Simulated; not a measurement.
Values are calculated unless marked as measured or tabulated.
All-electron atom: the hassium ion Hs2.5+ in [Rn] 5f14 6d3.5 7s1 7p1 (fractional occupations, a model configuration).

Level of theory: scalar-relativistic Kohn-Sham, PBE, spin-unpolarised, spherical densities, finite nucleus; Fermi nuclear charge, rms radius 5.97 fm (estimated from 0.836 A^(1/3) + 0.57 fm) (a radial shooting solver on a logarithmic mesh with Libxc functionals).

Energy parts (Ry):
total: -85046.3712
kinetic: 109226.4645
electron-nucleus: -223442.5851
Hartree: 30440.3295
exchange-correlation: -1270.5800

Orbitals (lengths in bohr, moments of r in powers of bohr; <r^-3> diverges for s and p1/2):
| orbital | occ. | eigenvalue (Ry) | <1/r> | <r^-3> | <r^2> |
|---|---|---|---|---|---|
| 1s | 2 | -12800.14 | 170.6 | - | 0.0001598 |
| 2s | 2 | -2561.208 | 40.31 | - | 0.002334 |
| 2p | 6 | -1974.033 | 29.84 | 97440 | 0.002340 |
| 3s | 2 | -680.5786 | 14.50 | - | 0.01511 |
| 3p | 6 | -522.9894 | 11.65 | 25240 | 0.01764 |
| 3d | 10 | -419.6125 | 10.56 | 2337 | 0.01498 |
| 4s | 2 | -191.4882 | 6.352 | - | 0.06771 |
| 4p | 6 | -140.4052 | 5.268 | 7201 | 0.08396 |
| 4d | 10 | -101.0231 | 4.727 | 625.6 | 0.09054 |
| 4f | 14 | -63.33811 | 4.376 | 146.4 | 0.08286 |
| 5s | 2 | -49.08133 | 2.989 | - | 0.2657 |
| 5p | 6 | -32.29186 | 2.477 | 1989 | 0.3520 |
| 5d | 10 | -18.23865 | 2.104 | 149.9 | 0.4594 |
| 6s | 2 | -9.87225 | 1.323 | - | 1.164 |
| 6p | 6 | -5.60147 | 1.023 | 363.6 | 1.820 |
| 5f | 14 | -5.34793 | 1.631 | 23.46 | 0.7478 |
| 6d | 3.5 | -2.30968 | 0.7077 | 16.16 | 3.681 |
| 7s | 1 | -2.25353 | 0.5334 | - | 6.316 |
| 7p | 1 | -1.42418 | 0.3993 | 53.24 | 10.95 |

The highest occupied level is 7p at -19.377 eV. Summed over all electrons, <r^2> = 64.11 bohr^2, which gives a Langevin (diamagnetic) susceptibility term of -50.8 x 10^-6 cm^3/mol. The electron density at the nucleus is 2.821e+07 e/bohr^3 (large components only).

Time and hardware: the run behind this took 0.19 s of wall time on one thread (processor not recorded).
